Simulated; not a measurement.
## A barrier at the coupled-cluster level

Start structure (SiH4SeF2, closed shell), relaxed at PBE0-D4/def2-TZVP:

```
8
angstrom
Si -0.8987 -0.8993 -0.3673
H -0.9265 -0.8091 1.1025
F -1.0803 0.5525 -0.9891
F -2.1663 -1.7454 -0.8216
H 0.2954 -1.5344 -0.9501
H 1.2348 1.6669 1.7006
Se 2.0280 0.9511 0.6955
H 1.5135 1.8178 -0.3704
```

The step: SiH₂F₂ ([F][SiH2][F]) + H₂Se → SiH₂SeF₂ ([F][SiH]([F])[SeH]) + H₂; bonds formed: Si1–Se7, H2–H6; bonds broken: Si1–H2, H6–Se7. Program: an electronic-structure code. Basis: def2-TZVPP and def2-QZVPP. Cores are frozen in the correlated methods. Filled d shells of the heavier atoms are correlated. The def2 sets are not built for correlating such inner shells, so the correlated values are less sure here. Extrapolation: Hartree–Fock as exp(−7.88 √X), correlation as X^−2.97. Energies below are by CCSD(T) at an estimated basis limit (MP2 extrapolated from triple and quadruple zeta, plus CCSD(T) − MP2 in triple zeta).

Question: What are the electronic barrier and the energy of the step, from the start structure to the end structure? (Judge from chemistry; the value comes from the calculation.)

Answer: Computed: Barrier 46.26 kcal/mol; step energy -8.14 kcal/mol (downhill); reverse barrier, their difference, 54.40 kcal/mol. Barrier and step energy count from the start structure, the reverse barrier from the end structure.

The saddle point: One imaginary mode of 915i cm⁻¹.
```json
{"pair": "Si1–Se7", "start (Å)": "3.62", "saddle (Å)": "2.56", "end (Å)": "2.25"}
{"pair": "H2–H6", "start (Å)": "3.34", "saddle (Å)": "0.95", "end (Å)": "0.75"}
{"pair": "Si1–H2", "start (Å)": "1.47", "saddle (Å)": "1.69", "end (Å)": "4.56"}
{"pair": "H6–Se7", "start (Å)": "1.47", "saddle (Å)": "1.89", "end (Å)": "3.41"}
```

Zero-point energy (harmonic, PBE0-D4): ZPE is 23.72 kcal/mol at the start and 23.12 kcal/mol at the saddle, so the barrier goes from 46.26 to 45.67 kcal/mol.

The T1 diagnostic stays at or below 0.012.

Labels in which every atom is bracketed show which atoms are joined, not bond orders.

For scale, one of the runs: CCSD(T)/def2-TZVPP, 208 basis functions, launched by `dft run in.yaml --threads 4 --pin off --events-out ev --progress --plain --max-ram 9574MiB`. The run took 53 s on 4 CPU threads of an Intel Xeon Platinum 8488C (shared host), with 2.9 GiB of host memory at its peak.
